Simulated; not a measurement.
Question: These are the eigenvalues of the occupied orbitals of an atom or ion with whole-number occupations (hartree). All-electron calculation, Dirac Kohn-Sham, PBE, spin-unpolarised, spherical densities, finite nucleus; Fermi nuclear charge, rms radius of each element as measured or else 0.836 A^(1/3) + 0.57 fm. Program: a radial shooting solver on a logarithmic mesh with Libxc functionals.

| orbital | eigenvalue |
|---|---|
| 1s1/2 | -4847.204 |
| 2s1/2 | -1025.123 |
| 2p1/2 | -995.8253 |
| 2p3/2 | -821.3449 |
| 3s1/2 | -353.3700 |
| 3p1/2 | -340.2410 |
| 3p3/2 | -298.1669 |
| 3d3/2 | -278.0265 |
| 3d5/2 | -269.5847 |
| 4s1/2 | -168.8989 |
| 4p1/2 | -163.0113 |
| 4p3/2 | -148.7088 |

Which element is it, and in what charge state? The configuration may be excited. Open shells, if any, fill j = l - 1/2 first.

Answer: Z = 96, curium, charge +60: Cm60+ in [Kr]. The list shows which subshells hold electrons but not how many an open one holds; the 1s level, -4847.2 hartree, gives Z - s = 98.5 by -(Z - s)^2/2, which with screening and relativity narrows Z to a few neighbours, and the depths of the outer levels then fix element, charge and occupations together.

The run behind this needed 0.07 s of wall time on one thread (processor not recorded).
